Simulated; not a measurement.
Reactions of C$_{2}$H$_{8}$GaNSi, SMILES `[CH3][GaH][N]=C[SiH3]`.

Calculated with an electronic-structure code (gas phase, PBE0-D4/def2-TZVP geometries, no zero-point term in ΔE). CCSD(T)/CBS adds triple-zeta CCSD(T) − MP2 to the extrapolated MP2 energy (def2 sets, frozen cores). This one scheme is used for every species, atoms too. Double bonds are as drawn, so ΔE can hold a change between cis and trans. DFT in def2-TZVPP. Open shells (•) are unrestricted, without spin–orbit coupling. Spin–orbit coupling would lower the free atoms: a little for C, Si; clearly for Ga. Elements past krypton have def2 core potentials. For Ga, Ge, Sb, Te outer-core shells are correlated without core-valence functions, so the limit isn't a true one: a few kJ/mol of doubt a bond, and 10 to 20 or more in all where bonds break to atoms. Scalar relativity is left out up to krypton. Each species was taken in one conformer, which may not be the lowest. Close contacts that the SMILES don't draw, and that count in the energies: S···Ga 2.84 Å in `[CH3][GaH][SiH2]S`.

```json
{"reaction": "`[CH3][GaH]/[N]=C\\[SiH3]` + ethylmethylamine → `CC[N](C)[GaH][CH3]` + `N=C[SiH3]`", "MP2/CBS(def2) (kJ/mol)": "-24", "ωB97X-V (kJ/mol)": "-18", "PBE-D4 (kJ/mol)": "-12"}
{"reaction": "`[CH3][GaH]/[N]=C\\[SiH3]` → 2 C• + Ga• + 8 H• + N• + Si•", "MP2/CBS(def2) (kJ/mol)": "4397", "ωB97X-V (kJ/mol)": "4385", "PBE-D4 (kJ/mol)": "4420"}
{"reaction": "`[CH3][GaH]/[N]=C\\[SiH3]` + `FC#[C][GeH3]` → `FC#[C][GeH2][SiH3]` + `C=[N][GaH][CH3]`", "MP2/CBS(def2) (kJ/mol)": "-26", "ωB97X-V (kJ/mol)": "-28", "PBE-D4 (kJ/mol)": "-30"}
{"reaction": "`[CH3][GaH]/[N]=C\\[SiH3]` + `[F][SbH][SiH3]` → `[F][Sb]([SiH3])[SiH3]` + `C=[N][GaH][CH3]`", "MP2/CBS(def2) (kJ/mol)": "-51", "ωB97X-V (kJ/mol)": "-44", "PBE-D4 (kJ/mol)": "-48"}
{"reaction": "`[CH3][GaH]/[N]=C\\[SiH3]` → `C[Si@H]1N[C@@H]1[GaH2]`", "MP2/CBS(def2) (kJ/mol)": "11", "ωB97X-V (kJ/mol)": "20", "PBE-D4 (kJ/mol)": "20"}
{"reaction": "`[CH3][GaH]/[N]=C\\[SiH3]` + `OB(O)[TeH]` → `OB(O)[Te][SiH3]` + `C=[N][GaH][CH3]`", "MP2/CBS(def2) (kJ/mol)": "-85", "ωB97X-V (kJ/mol)": "-75", "PBE-D4 (kJ/mol)": "-75"}
{"reaction": "`[CH3][GaH]/[N]=C\\[SiH3]` + `C=O` → `[CH3][GaH][CH]=O` + `N=C[SiH3]`", "MP2/CBS(def2) (kJ/mol)": "64", "ωB97X-V (kJ/mol)": "53", "PBE-D4 (kJ/mol)": "55"}
{"reaction": "`[CH3][GaH]/[N]=C\\[SiH3]` + `[AlH2][SiH2]S` → `[CH3][GaH][SiH2]S` + `[AlH2]/[N]=C\\[SiH3]`", "MP2/CBS(def2) (kJ/mol)": "-63", "ωB97X-V (kJ/mol)": "-56", "PBE-D4 (kJ/mol)": "-64"}
{"reaction": "`[CH3][GaH]/[N]=C\\[SiH3]` → `C=[N][GaH][CH3]` + `[SiH2]`", "MP2/CBS(def2) (kJ/mol)": "245", "ωB97X-V (kJ/mol)": "235", "PBE-D4 (kJ/mol)": "234"}
{"reaction": "`[CH3][GaH]/[N]=C\\[SiH3]` + `SS` → `[CH3][GaH][S]S` + `N=C[SiH3]`", "MP2/CBS(def2) (kJ/mol)": "-70", "ωB97X-V (kJ/mol)": "-67", "PBE-D4 (kJ/mol)": "-65"}
```

Task: Give the CCSD(T)/CBS values in the same order. (Estimate.)

Result: the program gave: -23, 4369, -27, -46, 25, -77, 58, -58, 227, -68 kJ/mol.

Largest T1 diagnostic: 0.015, for `[CH3][GaH]/[N]=C\[SiH3]`.

Wall-clock times of runs on species here (3 to 18 atoms): PBE-D4/def2-TZVPP single point (20 runs), 0.3 to 8.1 s each on 2 to 4 threads, plus one NVIDIA H100 GPU for 3 of the runs; PBE0-D4/def2-TZVPP single point (20 runs), 0.25 to 13 s each on 2 to 4 threads, plus one NVIDIA H100 GPU for 3 of the runs; wB97X-V/def2-TZVPP single point (20 runs), 0.7 to 14 s each on 2 to 4 threads, plus one NVIDIA H100 GPU for 3 of the runs; PBE0-D4/def2-TZVP relaxation (20 runs), 1.3 s to 4.2 min each on 2 to 4 threads, plus one NVIDIA H100 GPU for 3 of the runs; CCSD(T)/def2-TZVPP single point (20 runs), 0.35 s to 4 min each on 2 to 4 threads, plus one NVIDIA H100 GPU for 4 of the runs; PBE0-D4/def2-TZVP vibrational analysis (14 runs), 0.9 s to 9.3 min each on 2 to 4 threads. They ran on various AMD EPYC, Arm Neoverse and Intel Xeon processors (where recorded). Some hosts and some GPUs were shared with other jobs. The program was a development build.
